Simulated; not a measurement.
Reactions of `CB[SiH2][SiH2]Cl`.

Calculated with an electronic-structure code (gas phase, PBE0-D4/def2-TZVP geometries, no zero-point term in ΔE). CBS: MP2 limit from def2 TZ/QZ plus the TZ coupled-cluster correction, frozen cores. This one scheme is used for every species. Functionals use def2-TZVPP. For Ge outer-core shells are correlated without core-valence functions, which leaves a few kJ/mol of doubt a bond. Scalar relativity is left out up to krypton. Each species was taken in one conformer, which may not be the lowest. Close contacts that the SMILES don't draw, and that count in the energies: Cl···B 2.28 Å in `B[SiH2][SiH2]Cl`.

```json
{"reaction": "`CB[SiH2][SiH2]Cl` + `C=CN[SiH3]` → `C=CN([SiH3])[SiH2]Cl` + `CB[SiH3]`", "r2SCAN-D4 (kJ/mol)": "-34"}
{"reaction": "`CB[SiH2][SiH2]Cl` + `C=C[NH][GeH3]` → `C=C[N]([GeH3])[SiH2]Cl` + `CB[SiH3]`", "r2SCAN-D4 (kJ/mol)": "-51"}
{"reaction": "`CB[SiH2][SiH2]Cl` + `N[SiH](O)F` → `CBO[SiH](N)F` + `[SiH3][SiH2]Cl`", "r2SCAN-D4 (kJ/mol)": "-145"}
{"reaction": "`CB[SiH2][SiH2]Cl` + CH₃OH → `CBOC` + `[SiH3][SiH2]Cl`", "r2SCAN-D4 (kJ/mol)": "-160"}
{"reaction": "`CB[SiH2][SiH2]Cl` + H–F → `F[SiH2]Cl` + `CB[SiH3]`", "r2SCAN-D4 (kJ/mol)": "-127"}
{"reaction": "`CB[SiH2][SiH2]Cl` + HCl → `CBCl` + `[SiH3][SiH2]Cl`", "r2SCAN-D4 (kJ/mol)": "-111"}
{"reaction": "`CB[SiH2][SiH2]Cl` + `N[SiH3]` → `[SiH3]N[SiH2]Cl` + `CB[SiH3]`", "r2SCAN-D4 (kJ/mol)": "-56"}
{"reaction": "`CB[SiH2][SiH2]Cl` + H–F → `CBF` + `[SiH3][SiH2]Cl`", "r2SCAN-D4 (kJ/mol)": "-162"}
{"reaction": "`CB[SiH2][SiH2]Cl` + `C[N](C)[AlH2]` → `CC[N](C)[AlH2]` + `B[SiH2][SiH2]Cl`", "r2SCAN-D4 (kJ/mol)": "62"}
{"reaction": "`CB[SiH2][SiH2]Cl` + `C[SiH](S)Cl` → `C[SiH](Cl)S[SiH2]Cl` + `CB[SiH3]`", "r2SCAN-D4 (kJ/mol)": "-54"}
```

Question: Give the CCSD(T)/CBS values in the same order. (Best estimate.)

Answer: The calculation gave: -46, -65, -147, -161, -126, -111, -63, -156, 60, -59 kJ/mol.

Largest T1 diagnostic: 0.012, for `CBOC`.

Wall-clock times of runs on species here (2 to 15 atoms): PBE0-D4/def2-TZVPP single point (23 runs), 0.15 to 9 s each on 2 to 4 threads, plus one NVIDIA H100 GPU for 4 of the runs; PBE0-D4/def2-TZVP vibrational analysis (18 runs), 1.2 s to 5.2 min each on 2 to 4 threads, plus one NVIDIA H100 GPU for one of the runs. They ran on various AMD EPYC and Arm Neoverse processors (where recorded). Some hosts and some GPUs were shared, and the program was a development build.
